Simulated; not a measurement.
Program: an electronic-structure code. Geometries: PBE0-D4/def2-TZVP. ΔE: electronic, gas phase. CCSD(T)/CBS is the MP2 limit (def2-TZVPP, def2-QZVPP) plus CCSD(T) − MP2 in def2-TZVPP, frozen cores. This one scheme is used for every species. Functionals use def2-TZVPP. For Se outer-core shells are correlated without core-valence functions, which leaves a few kJ/mol of doubt a bond. Scalar relativity is left out up to krypton. Each species was taken in one conformer, which may not be the lowest.

Consider the formal exchange of groups at the Se–C bond: `NC([SiH3])[SeH]` + `[SiH3]P` → `P[SiH2][SeH]` + `NC[SiH3]`.

(1) Is it downhill or uphill in electronic energy at CCSD(T)/CBS, and by how much? (Estimate.)

(2) What do these levels give: PBE-D4, r2SCAN-D4, ωB97X-V, B2PLYP, r2SCAN, HF/def2-TZVPP, MP2/def2-TZVPP, CCSD/def2-TZVPP, MP2/def2-QZVPP, SCS-MP2/def2-QZVPP, MP2/CBS(def2), CCSD/CBS(def2)? (An estimate is asked.)

Largest T1 diagnostic among the species: 0.013.

Answers

(1) Computed: Downhill: ΔE = -106.3 kJ/mol.

(2) Computed: PBE-D4 -102.3, r2SCAN-D4 -107.3, ωB97X-V -105.8, B2PLYP -105.3, r2SCAN -107.8, HF/def2-TZVPP -115.5, MP2/def2-TZVPP -103.4, CCSD/def2-TZVPP -103.6, MP2/def2-QZVPP -106.6, SCS-MP2/def2-QZVPP -104.7, MP2/CBS(def2) -108.8, CCSD/CBS(def2) -109.1 kJ/mol.

From PBE to PBE0 (25 % exact exchange), in def2-TZVPP and without D4, ΔE moves by −5.9 kJ/mol. In def2-TZVPP, CCSD(T) changes the Hartree–Fock value by +14.7 kJ/mol (the triples alone add +2.8 kJ/mol) and MP2 changes it by +12.1 kJ/mol. The D4 term adds +3.3 kJ/mol with B3LYP and +1.6 kJ/mol with PBE0; it sums over pairs of atoms, weighted by their polarisabilities, and B3LYP, whose exchange is more repulsive, gets the larger term.

B3LYP here is the variant with VWN-RPA as its local correlation; programs differ in this.

Wall-clock times of runs on species here (7 to 11 atoms): PBE-D4/def2-TZVPP single point (4 runs), 2 to 3.4 s each on 2 to 4 threads; wB97X-V/def2-TZVPP single point (4 runs), 6.5 to 12 s each on 2 to 4 threads; PBE0-D4/def2-TZVP relaxation (4 runs), 15 to 51 s each on 2 to 4 threads; PBE0-D4/def2-TZVP vibrational analysis (3 runs), 81 s to 2.6 min each on 2 threads. They ran on Arm Neoverse V1 or Arm Neoverse V2 (where recorded). Some hosts were shared, and the program was a development build.
